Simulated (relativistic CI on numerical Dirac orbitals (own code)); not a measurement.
**Mt92+: sensitivity of the levels to the model**

Base calculation: Dirac-Coulomb-Breit CI, separate exchange-only KLI orbitals for each configuration, model QED (radiative potential, 1s self-energy scaled to tabulated hydrogen-like ionisation energies), unscaled Slater integrals.

Configurations in the expansion (outside the closed core [Ne]): 3s²3p⁵, 3s²3p⁴3d, 3s3p⁶, 3s3p⁵3d, 3s3p⁴3d², 3p⁶3d, 3s²3p⁴4s, 3s²3p³3d4p, 3s²3p⁴4p, 3s3p⁴3d4s, 3s²3p⁴4d, 3p⁶4s, 3s²3p⁴4f, 3s²3p³3d4s, 3s²3p²3d²4s, 3s3p³3d²4s, 3s²3p²3d4s², 3s²3p²3d4s4p, 3s²3p²3d4s4d. Double excitations out of closed p, d and f shells are left out; levels of such configurations are missing from the list, as are those of other unlisted configurations, and high levels can miss mixing partners.

Variants: (1) QED terms removed. Shifts of the energy above 3s²3p⁵ ²P°3/2, in eV, for the lowest level and the first level of each name with at least 55 % of one term (blank where a level changes its place among those of its configuration and J or its character, or is not in the variant):

| Level | Base | Δ(1) |
| --- | --- | --- |
| 3s²3p⁵ ²P°3/2 | 0.00 | 0.00 |
| 3s²3p⁴3d ⁴F9/2 | 861.74 | +4.81 |
| 3s²3p⁴3d ²P1/2 | 879.44 | +4.83 |
| 3s²3p⁴3d ²D5/2 | 911.99 | +4.83 |
| 3s²3p⁵ ²P°1/2 | 2522.92 | +0.84 |
| 3s²3p⁴3d ⁴D1/2 | 2895.51 | +9.24 |
| 3s²3p⁴3d ²G7/2 | 2915.89 | +6.51 |
| 3s3p⁵3d ⁴P°1/2 | 3270.65 | +23.54 |
| 3s3p⁵3d ²P°1/2 | 3352.86 | +23.50 |
| 3s3p⁵3d ²F°5/2 | 3353.74 | +23.54 |
| 3s3p⁵3d ²D°3/2 | 3360.73 | +23.54 |
| 3s²3p⁴3d ²G9/2 | 3387.68 | +5.61 |
| 3s3p⁴3d² ⁴F3/2 | 3724.56 | +29.04 |
| 3s3p⁵3d ⁴F°9/2 | 3743.33 | +22.65 |
| 3s3p⁵3d ⁴D°7/2 | 3776.74 | +22.65 |
| 3s3p⁵3d ²P°3/2 | 3865.22 | +22.65 |

At this charge energies of transitions that change n are usually good to better than 1 %, and those within a shell (Δn = 0) to a few per cent.

Ionisation energy from the two ground configurations alone: base 14724.5 eV; QED terms removed 14729.5 eV. The NIST ASD value (theoretical) is 14700 eV.

LS names give the leading component of a level, which can be under half, so a name can repeat, a term be missing and a line seem to break the LS rules.

Run times: of two timed runs behind this, the shorter needed 1 s of wall time and the longer 1.4 s, on one thread of Arm Neoverse V2. The hosts were shared, so the times are rough.
